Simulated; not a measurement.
Fl, 114 electrons, occupied as [Rn] 5f14 6d10 7s2 7p2 (a chosen configuration; the ground configuration is not known).

Calculated with a radial shooting solver on a logarithmic mesh with Libxc functionals: Dirac Kohn-Sham, PBE, spin-unpolarised, spherical densities, finite nucleus; open shells fill j = l - 1/2 first; Fermi nuclear charge, rms radius 6.1 fm (estimated from 0.836 A^(1/3) + 0.57 fm).

Energy parts (hartree):
| part | energy |
|---|---|
| total | -49746.2358 |
| kinetic | 72518.4703 |
| electron-nucleus | -139159.9411 |
| Hartree | 17624.9127 |
| exchange-correlation | -729.6777 |

Orbitals (lengths in bohr, moments of r in powers of bohr; <r^-3> diverges for s and p1/2; r(max) is where P^2 peaks; r(90%) holds 90 % of the orbital's charge):
orbital  occ.  eigenvalue (hartree)      <r^2>    r(max)  r(90%)  <r^-3>  small-component weight
1s1/2       2             -7383.571  0.0001322  0.005021  0.0182       -                2.15e-01
2s1/2       2             -1513.395   0.001869   0.03342  0.0631       -                5.35e-02
2p1/2       2             -1478.439   0.001187   0.02144  0.0528       -                5.44e-02
2p3/2       4             -1036.961   0.002335   0.03385  0.0713   79450                4.04e-02
3s1/2       2             -407.1045    0.01242   0.09661   0.154       -                1.88e-02
3p1/2       2             -389.1646    0.01077   0.08752   0.146       -                1.90e-02
3p3/2       4             -282.1097    0.01675    0.1115   0.180   21790                1.48e-02
3d3/2       4             -253.2047    0.01222   0.08411   0.159    3954                1.47e-02
3d5/2       6             -235.3505    0.01373   0.08990   0.167    2586                1.39e-02
4s1/2       2             -117.2509    0.05586    0.2142   0.319       -                7.37e-03
4p1/2       2             -108.2772    0.05390    0.2081   0.316       -                7.32e-03
4p3/2       4             -77.60356    0.07780    0.2518   0.377    6446                5.71e-03
4d3/2       4             -63.48909    0.07358    0.2377   0.373    1148                5.48e-03
4d5/2       6             -58.63647    0.08029    0.2488   0.389   722.6                5.15e-03
4f5/2       6             -40.13985    0.06831    0.2028   0.370   197.8                4.80e-03
4f7/2       8             -38.70394    0.07124    0.2075   0.377   178.4                4.66e-03
5s1/2       2             -30.89254     0.2148    0.4259   0.616       -                2.82e-03
5p1/2       2             -26.81513     0.2215    0.4287   0.629       -                2.72e-03
5p3/2       4             -17.92762     0.3156    0.5100   0.750    1861                2.06e-03
5d3/2       4             -11.94834     0.3532    0.5255   0.804   301.5                1.82e-03
5d5/2       6             -10.70617     0.3857    0.5480   0.840   185.6                1.69e-03
6s1/2       2              -5.80421     0.8746    0.8380    1.24       -                8.64e-04
6p1/2       2              -4.29264     0.9881    0.8756    1.33       -                7.69e-04
5f5/2       6              -3.61531     0.5151    0.5840   0.999   38.57                1.26e-03
5f7/2       8              -3.34448     0.5399    0.5960    1.02   34.18                1.21e-03
6p3/2       4              -2.36242      1.526     1.067    1.66   376.7                5.08e-04
6d3/2       4              -0.62641      2.578     1.258    2.23   39.85                3.08e-04
7s1/2       2              -0.48465      5.540     1.907    3.23       -                1.38e-04
6d5/2       6              -0.46990      3.030     1.335    2.43   22.55                2.64e-04
7p1/2       2              -0.18080      9.252     2.250    4.30       -                8.13e-05
7p3/2       0              -0.05164      23.29     3.280    6.97   17.39                2.91e-05

The highest occupied level is 7p1/2 at -4.920 eV. The density falls to 0.001 e/bohr^3 at r = 4.46 bohr.

Timing: the run behind this needed 0.29 s of wall time on one thread (processor not recorded).
